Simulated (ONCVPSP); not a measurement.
lawrencium: one change to an ONCV potential, before and after

ONCVPSP 4.0.1 input, shortened (lines: element, Z, core and valence counts, functional; n l f; lmax; l rc ep ncon nbas qcut; lloc lpopt rc5 dvloc0; l nproj debl; icmod fcfact rcfact), LDA (Perdew-Zunger), scalar-relativistic:

```
  Lr 103.00   14    4        3      upf
    1    0    2.00
    2    0    2.00
    2    1    6.00
    3    0    2.00
    3    1    6.00
    3    2   10.00
    4    0    2.00
    4    1    6.00
    4    2   10.00
    4    3   14.00
    5    0    2.00
    5    1    6.00
    5    2   10.00
    6    0    2.00
    5    3   14.00
    6    1    6.00
    7    0    2.00
    7    1    1.00
    3
    0    2.85    0.00    4    8    2.40
    1    2.10    0.00    3    6    5.70
    2    2.30    0.06    4    7    3.70
    3    1.15    0.00    4    8   15.50
    3    5    1.15    0.00
    0    2    1.80
    1    2    0.90
    2    1    2.10
    3    0    2.50
    3    2.50    1.15
```

In the d channel the program set the typed energies aside and used 0.050 Ha.

Change: s: qcut 1.6; p: qcut 3.7; d: qcut 2.4; f: qcut 10.1.

Cutoffs: the cutoffs (Ha) at which the residual kinetic energy of the hardest occupied pseudo-wave falls to 1 and 0.1 mHa per electron; they do not see the model core or the augmentation charge, which bear on the density cutoff. Errors are all-electron minus pseudo energies relative to the spin-unpolarised reference configuration.

Problem. How do hardness, ghosts and transferability respond?

Solution. The potential gets harder (90 Ha and 101 Ha → 193 Ha and 224 Ha); the bound ghosts move from d, p, s to s; the lowest positive-energy flag moves from none to d at 10.9 eV; the errors of the 3 common tests hardly move; the range in which the s phases agree narrows (upper end 2.2 → 0.5); the range in which the p phases agree narrows (upper end at the end of the scan → 0.4).

| quantity | base | changed |
| --- | --- | --- |
| cutoff, loose | 90 Ha | 193 Ha |
| cutoff, tight | 101 Ha | 224 Ha |
| loose cutoff by channel | s 2.9 Ha, p 7.2 Ha, f 90 Ha | s 16 Ha, p 7.3 Ha, f 193 Ha |
| bound ghosts | s, p, d | s |
| GHOST(+) flags under 300 eV | none | d at 10.9 eV, p at 12.8 eV, s at 15.3 eV |
| tests with a reliable result | 3 of 4 | 3 of 4 |
| error for 5f14 6p6 7s2 7p0, meV [ΔE 3.98 eV] | -2.8 | -2.6 |
| error for 5f14 6p6 7s1 7p0, meV [ΔE 19.16 eV] | -11 | -12 |
| error for 5f14 6p6 7s2 7p0.5, meV [ΔE 1.48 eV] | -0.9 | -0.9 |
| s: phases at 2.89 bohr within 0.05 rad from the reference energy up to (Ha; the scan ends near 5) | 2.2 | 0.5 |
| p: phases at 2.13 bohr within 0.05 rad from the reference energy up to (Ha; the scan ends near 5) | to the end of the scan | 0.4 |
| d: phases at 2.33 bohr within 0.05 rad from the reference energy up to (Ha; the scan ends near 5) | n/a | 0.3 |
| f: phases at 1.17 bohr within 0.05 rad from the reference energy up to (Ha; the scan ends near 5) | to the end of the scan | 3.2 |
| rms error of d²Exc/dni dnj with the model core, mHa | 2.72 | 2.79 |

 A true bound ghost makes a file unfit for plane-wave use even where its test errors are small: the radial tests pick states by their node count and pass the ghost by.

Of two timed runs behind this, the shorter took 5.2 s of wall time and the longer 5.4 s, on one thread (processor not recorded).
